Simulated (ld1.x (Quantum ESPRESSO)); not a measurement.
# Scattering properties, ultrasoft potential for La (Z = 57)

```json
{
 "Element": "La",
 "Generator": "ld1.x (Quantum ESPRESSO) 7.5",
 "Type": "ultrasoft",
 "Functional": "PBEsol",
 "Relativity": "scalar-relativistic",
 "Frozen core": "[Kr]",
 "Valence charge": "21",
 "Reference configuration": "4d10 4f0 5s2 5p6 5d1 6s1 6p1",
 "Partial waves": "5s (bound): rcut 1.95, rcutus 2.35 bohr; 6s (bound): rcut 1.95, rcutus 2.35 bohr; 5p (bound): rcut 2.35, rcutus 2.55 bohr; 6p (bound): rcut 2.35, rcutus 2.55 bohr; 4d (bound): rcut 1.20, rcutus 1.30 bohr; 5d (bound): rcut 1.20, rcutus 1.30 bohr; 4f (bound, empty): rcut 1.10, rcutus 1.40 bohr; 4f channel at 0.5 Ry: rcut 1.10, rcutus 1.40 bohr",
 "Local potential": "all-electron potential smoothed inside 1.45 bohr (lloc = -1)",
 "Core correction": "Bessel-smoothed model core, default radius (core density twice the valence density)",
 "Augmentation charge": "PSQ, radius 1.00 bohr"
}
```

The phase is arctan(r·u′/u) with u = r·R(r), unwrapped; energies in Ry, scanned from -10 to 5 Ry. A pole is an energy at which the radial function vanishes at the test radius. The pseudo phase is shifted by a multiple of π to meet the all-electron one at the reference energy, and phase errors are pseudo minus all-electron; the curves can meet again beyond the range given. Levels narrower than the energy grid can be missing from the lists of poles.

| channel | radius (bohr) | reference energy (Ry) | poles, all-electron | poles, pseudo | unbroken range about the reference energy with phases within 0.05 rad | phase error 1 Ry above the reference energy (rad) |
| --- | --- | --- | --- | --- | --- | --- |
| s | 2.75 | -0.32 | -2.73, 4.19 | -2.73, 3.43, 3.65 | below 3.4 | -0.009 |
| p | 2.75 | -0.14 | -1.28 | -1.28, 3.37 | below 1.3 | -0.007 |
| d | 2.75 | -0.29 | 0.97 | 0.97 | below 4.0 | -0.000 |
| f | 2.75 | -0.40 | -0.30, 3.91 | -0.30, 3.91 | the whole range | +0.000 |

The ghost test of this file was not conclusive. Its overlap operator is not positive definite in a basis up to 400 Ry (lowest eigenvalue s -0.21, p -0.01), so the file is unfit for use: the generalised eigenproblem breaks down once the basis is large enough, and its test numbers describe a broken file.

Phases in the s channel:

```tsv
E (Ry)	all-electron	pseudo
-10.00	1.446	1.446
-9.76	1.444	1.445
-9.52	1.443	1.443
-9.28	1.441	1.441
-9.04	1.438	1.438
-8.80	1.436	1.436
-8.56	1.434	1.434
-8.32	1.431	1.431
-8.08	1.429	1.429
-7.84	1.426	1.426
-7.60	1.423	1.423
-7.36	1.420	1.420
-7.12	1.416	1.416
-6.88	1.413	1.413
-6.64	1.409	1.409
-6.40	1.404	1.404
-6.16	1.399	1.399
-5.92	1.394	1.394
-5.68	1.388	1.388
-5.44	1.381	1.381
-5.20	1.373	1.373
-4.96	1.364	1.364
-4.72	1.353	1.353
-4.48	1.339	1.339
-4.24	1.321	1.321
-4.00	1.296	1.296
-3.76	1.255	1.255
-3.52	1.174	1.173
-3.28	0.903	0.902
-3.04	-0.917	-0.917
-2.80	-1.522	-1.522
-2.56	-1.645	-1.645
-2.32	-1.702	-1.702
-2.08	-1.740	-1.740
-1.84	-1.771	-1.771
-1.60	-1.800	-1.800
-1.36	-1.830	-1.830
-1.12	-1.863	-1.863
-0.88	-1.902	-1.902
-0.64	-1.951	-1.951
-0.40	-2.016	-2.016
-0.16	-2.106	-2.106
0.08	-2.241	-2.241
0.32	-2.458	-2.460
0.56	-2.817	-2.823
0.80	-3.319	-3.332
1.04	-3.782	-3.797
1.28	-4.083	-4.097
1.52	-4.264	-4.278
1.76	-4.380	-4.393
2.00	-4.458	-4.471
2.24	-4.515	-4.528
2.48	-4.558	-4.572
2.72	-4.592	-4.607
2.96	-4.619	-4.636
3.20	-4.643	-4.658
3.44	-4.662	-4.745
3.68	-4.680	-7.856
3.92	-4.696	-7.876
4.16	-4.711	-7.898
4.40	-4.724	-7.922
4.64	-4.737	-7.952
4.88	-4.750	-7.989
```

Cost: the calculation behind this took 2.9 s (wall time) on one thread (processor not recorded).
